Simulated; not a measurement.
A set of 12 reactions (ligand exchange), with CCSD(T)/CBS values in kJ/mol:

| reaction | ΔE |
| --- | --- |
| `BB[SiH2]C` + `OC(F)F` → `C[SiH2]OC(F)F` + `BB` | -92.4 |
| `[CH3][SnH2][N]=C=O` + CH₃SH → `C[S][SnH2][CH3]` + `N=C=O` | -4.5 |
| `F[SiH2]N[SiH](F)F` + CH₃NH₂ → `CN[SiH2]F` + `N[SiH](F)F` | 1.7 |
| `C[SiH2][SiH2]O` + `NCF` → `C[SiH2]NCF` + `O[SiH3]` | -54.3 |
| `[SiH3][O][Ge][Cl]` + H–F → `[F][Ge][O][SiH3]` + HCl | 8.1 |
| `CB(F)[SiH2]O` + HCl → `O[SiH2]B(F)Cl` + CH₄ | -99.1 |
| `[CH3][SnH2][N]=C=O` + H–F → `O=C=[N][SnH2][F]` + CH₄ | -67.2 |
| `OCB[SiH3]` + `C[SeH]` → `C[Se]B[SiH3]` + CH₃OH | -112.6 |
| `[BH2][SnH2][SiH2][SiH3]` + NH₃ → `[BH2][SnH2][NH2]` + `[SiH3][SiH3]` | 52.8 |
| `CN(C)[Si]N(C)C` + HCl → `CN(C)[Si]Cl` + `CNC` | -57.7 |
| `F[SiH](Cl)C[SiH3]` + `OCCO` → `OCCO[SiH3]` + `C[SiH](F)Cl` | -87.0 |
| `O[SiH2][SiH2]O[SiH3]` + `S[SiH](Cl)Cl` → `O[SiH2]S[SiH](Cl)Cl` + `[SiH3]O[SiH3]` | -97.1 |

Gas-phase electronic energies from the program, PBE0-D4/def2-TZVP geometries. CCSD(T)/CBS is the MP2 limit (def2-TZVPP, def2-QZVPP) plus CCSD(T) − MP2 in def2-TZVPP, frozen cores. This one scheme is used for every species. DFT in def2-TZVPP. B3LYP here is the variant with VWN-RPA as its local correlation; programs differ in this. def2 core potentials past Kr. For Ge, Se, Sn outer-core shells are correlated without core-valence functions, which leaves a few kJ/mol of doubt a bond. Scalar relativity is left out up to krypton. One conformer a species, not always the lowest.

Q: Give the mean, mean absolute and largest difference (level minus CCSD(T)/CBS, kJ/mol) for: PBE-D4, B3LYP-D4, ωB97X-V, PBE, r2SCAN, PBE0, MP2/def2-TZVPP, CCSD(T)/def2-TZVPP, HF/def2-QZVPP, MP2/def2-QZVPP, SCS-MP2/def2-QZVPP, HF/CBS(def2), MP2/CBS(def2), CCSD/CBS(def2). (An estimate is asked.)

A: The calculation gave: 
| level | mean | mean absolute | largest |
| --- | --- | --- | --- |
| PBE-D4 | 5.0 | 9.5 | 26.8 |
| B3LYP-D4 | -1.1 | 4.0 | -13.9 |
| ωB97X-V | -0.9 | 5.1 | -13.2 |
| PBE | 3.9 | 10.7 | 27.6 |
| r2SCAN | -1.2 | 5.6 | -16.7 |
| PBE0 | 3.5 | 7.4 | 18.3 |
| MP2/def2-TZVPP | -2.0 | 4.6 | -10.5 |
| CCSD(T)/def2-TZVPP | 0.9 | 2.4 | 6.2 |
| HF/def2-QZVPP | -8.2 | 15.7 | -27.4 |
| MP2/def2-QZVPP | -2.7 | 4.2 | -12.0 |
| SCS-MP2/def2-QZVPP | -4.1 | 5.2 | -11.1 |
| HF/CBS(def2) | -8.3 | 15.9 | -27.6 |
| MP2/CBS(def2) | -2.9 | 4.7 | -12.9 |
| CCSD/CBS(def2) | -0.4 | 2.4 | 5.4 |

The largest T1 diagnostic in the set is 0.018, for `N=C=O` (customary mark 0.02).

CCSD(T)/CBS is a level of theory with its own doubt, and the functionals carry their triple-zeta basis error, so these figures describe this set and don't rank the functionals.

Wall-clock times of runs on species here (2 to 19 atoms): PBE-D4/def2-TZVPP single point (43 runs), 0.2 to 17 s each on 2 to 4 threads, plus one NVIDIA H100 GPU for 2 of the runs; wB97X-V/def2-TZVPP single point (43 runs), 0.4 to 16 s each on 2 to 4 threads, plus one NVIDIA H100 GPU for 2 of the runs; MP2/def2-QZVPP single point (34 runs), 3.2 to 45 s each on 2 to 4 threads, plus one NVIDIA H100 GPU for 3 of the runs; PBE0-D4/def2-TZVP vibrational analysis (35 runs), 1.2 s to 4 min each on 2 to 4 threads, plus one NVIDIA H100 GPU for one of the runs. They ran on various AMD EPYC, Arm Neoverse and Intel Xeon processors (where recorded). Some hosts and some GPUs were shared, so the times are rough. The program was a development build.
